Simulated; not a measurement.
A set of 12 reactions (substitution), with CCSD(T)/CBS values in kJ/mol:

```
                                                            reaction     ΔE
                        `[SiH3]/N=C/Cl` + H–F → `F/C=N/[SiH3]` + HCl   -3.7
                `CC[Si]O[SiH3]` + `N#CO` → `CCOC#N` + `[SiH]O[SiH3]`   60.3
        `C[BH][AlH][OH]` + `[SiH3]S` → `CS[SiH3]` + `[BH2][AlH][OH]`   57.5
                   `C[SiH2]CF` + `N[SiH3]` → `FCN[SiH3]` + `C[SiH3]`   13.1
`C=[C](Cl)[AlH][CH3]` + `O[SiH3]` → `C=C(Cl)O[SiH3]` + `[CH3][AlH2]`   83.2
                                  `C/C=C/C` + HCl → `C/C=C/Cl` + CH₄   17.3
`[CH3][Ga]([CH3])[NH2]` + `FB(S)Cl` → `CSB(F)Cl` + `[CH3][GaH][NH2]`   41.9
              `C[Si]1(S)CO1` + `S[Si]Cl` → `CS[Si]Cl` + `S[SiH]1CO1`   71.1
                                 `CC(=S)CI` + HCl → `CC(=S)CCl` + HI   30.3
                                     `BCB` + `BNC` → `BCN(B)C` + BH₃   96.8
                              `N=C(N)BO` + CH₃SH → `CSC(=N)BO` + NH₃  -11.6
          `F[SiH](F)/C=C\[SiH3]` + H₂S → `[SiH3]/C=C\S` + `F[SiH2]F`   39.9
```

Gas-phase electronic energies from the program, PBE0-D4/def2-TZVP geometries. CCSD(T)/CBS is the MP2 limit (def2-TZVPP, def2-QZVPP) plus CCSD(T) − MP2 in def2-TZVPP, frozen cores. This one scheme is used for every species. Double bonds are as drawn, so ΔE can hold a change between cis and trans. Functionals use def2-TZVPP. B3LYP here is the variant with VWN-RPA as its local correlation; programs differ in this. Elements past krypton have def2 core potentials. For Ga, I outer-core shells are correlated without core-valence functions, which leaves a few kJ/mol of doubt a bond. Scalar relativity is left out up to krypton. One conformer a species, not always the lowest.

Question: Give the mean, mean absolute and largest difference (level minus CCSD(T)/CBS, kJ/mol) for: PBE-D4, r2SCAN-D4, B3LYP-D4, ωB97X-V, ωB97M-V, r2SCAN, B3LYP, HF/def2-TZVPP, CCSD/def2-TZVPP, MP2/def2-QZVPP, SCS-MP2/def2-QZVPP, HF/CBS(def2), MP2/CBS(def2), CCSD/CBS(def2). (Estimate.)

Answer: The calculation gave: 
```tsv
level	mean	mean absolute	largest
PBE-D4	-4.0	6.5	-16.0
r2SCAN-D4	-3.1	5.7	-13.1
B3LYP-D4	-3.5	4.9	-12.7
ωB97X-V	-4.4	6.2	-14.7
ωB97M-V	-1.9	5.0	-12.1
r2SCAN	-3.2	6.3	-12.9
B3LYP	-3.7	8.2	14.2
HF/def2-TZVPP	-4.1	11.7	34.2
CCSD/def2-TZVPP	-0.6	4.5	-9.6
MP2/def2-QZVPP	0.7	2.8	-6.5
SCS-MP2/def2-QZVPP	-1.4	2.1	-4.8
HF/CBS(def2)	-4.0	11.6	34.5
MP2/CBS(def2)	1.3	3.6	8.5
CCSD/CBS(def2)	0.8	2.0	6.8
```

The largest T1 diagnostic in the set is 0.015, for `CSC(=N)BO` (customary mark 0.02).

CCSD(T)/CBS is a level of theory with its own doubt, and the functionals carry their triple-zeta basis error, so these figures describe this set and don't rank the functionals.

Wall-clock times of runs on species here (2 to 14 atoms): PBE-D4/def2-TZVPP single point (46 runs), 0.2 to 3.9 s each on 2 to 4 threads, plus one NVIDIA H100 GPU for one of the runs; B3LYP-D4/def2-TZVPP single point (46 runs), 0.25 to 8.5 s each on 2 to 4 threads, plus one NVIDIA H100 GPU for one of the runs; B97M-V/def2-TZVPP single point (40 runs), 0.45 to 15 s each on 2 to 4 threads; CCSD(T)/def2-QZVPP single point (15 runs), 0.75 s to 6.2 min each on 2 to 4 threads, plus one NVIDIA H100 GPU for 3 of the runs; MP2/def2-QZVPP single point (30 runs), 3.5 to 38 s each on 2 to 4 threads, plus one NVIDIA H100 GPU for one of the runs; PBE0-D4/def2-TZVP vibrational analysis (40 runs), 1.2 s to 4 min each on 2 to 4 threads. They ran on various AMD EPYC, Arm Neoverse and Intel Xeon processors (where recorded). Some hosts and some GPUs were shared, and the program was a development build.
